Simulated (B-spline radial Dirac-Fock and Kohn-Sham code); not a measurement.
# Core and valence levels of Mn⁵⁺

System: manganese as Mn⁵⁺, configuration [Ar] 3d2, inside a Watson sphere of charge -5 and radius 2.2 Å (a model of the Madelung potential; inside it an electron's potential energy is raised by 32.7 eV); nuclear rms radius 3.7057 fm (A = 55).

The run's input, task.json:

```json
{"items": [{
  "Z": 25,
  "q": 5,
  "cfg": [[1, 0, 2], [2, 0, 2], [2, 1, 6], [3, 0, 2], [3, 1, 6], [3, 2, 2]],
  "A": 55,
  "rrms": 3.7057,
  "watson": [-5, 2.2],
  "do": ["binding"]
}]}
```

Run with: `python xray_run.py task.json out`

Level of theory: relaxed Dirac-Fock hole states (ΔSCF) with Breit and QED corrections and a finite nucleus; a radial B-spline solver. Correlation and solid-state effects are left out. Energies are counted from the vacuum level.

All terms are in eV, carry their sign (relaxation lowers the binding energy) and add up to the binding energy; ⟨r⟩ is the mean radius of the orbital in the initial state.

```
subshell  −ε (Koopmans)  relaxation  Breit    QED  binding energy  ⟨r⟩ (bohr)
      1s         6654.6      -34.15  -6.87  -3.14          6610.5       0.061
      2s          859.3      -11.50  -0.44  -0.31           847.0       0.277
   2p1/2          739.7      -13.03  -0.76   0.05           725.9       0.244
   2p3/2          729.1      -12.86  -0.48   0.02           715.7       0.247
      3s          153.4       -1.75  -0.05  -0.05           151.5       0.820
   3p1/2          114.8       -1.72  -0.08   0.01           113.0       0.850
   3p3/2          113.3       -1.68  -0.04   0.00           111.6       0.856
      3d          61.76       -1.47   0.01   0.00           60.31       0.905
```

For the deepest level, K (1s), the Breit terms make up -0.104 % of the binding energy, QED -0.048 % and orbital relaxation -0.517 %.

Spin-orbit splittings: 2p 10.17 eV, 3p 1.42 eV.

Values without a named source are computed, but for edge energies of neutral atoms, which are taken from tables.
